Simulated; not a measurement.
Question: The mean radii <r> (bohr) of the occupied orbitals of an atom or ion are listed with their occupations. All-electron calculation, Dirac Kohn-Sham, BLYP, spin-unpolarised, spherical densities, point nucleus. Program: a radial shooting solver on a logarithmic mesh with Libxc functionals.

orbital  occ.      <r>
1s1/2       2  0.01364
2s1/2       2  0.05648
2p1/2       2  0.04576
2p3/2       4  0.05599
3s1/2       2   0.1471
3p1/2       2   0.1382
3p3/2       4   0.1566
3d3/2       4   0.1351
3d5/2       6   0.1405
4s1/2       2   0.3199
4p1/2       2   0.3183
4p3/2       4   0.3549
4d3/2       4   0.3517
4d5/2       6   0.3626
4f5/2       6   0.3520
4f7/2       8   0.3575
5s1/2       2   0.6671
5p1/2       2   0.6942
5p3/2       4   0.7730
5d3/2       4   0.8652
5d5/2       6   0.8928
6s1/2       2    1.445
6p1/2       2    1.594
6p3/2       4    1.791
5f5/2       2    1.321

Name the element and its charge. Open shells, if any, fill j = l - 1/2 first.

Answer: Z = 92, uranium, charge +4: U4+ in [Rn] 5f2. The 1s radius gives Z: for a bare nucleus <r> = (2 gamma + 1)/(2Z) with gamma = sqrt(1 - (Z/c)^2), 0.01349 bohr for Z = 92, and screening makes it slightly larger (0.01364 here). The occupations add up to 88, and the charge is Z minus that.

Cost: the run behind this took 0.2 s (wall time) on one thread (processor not recorded).
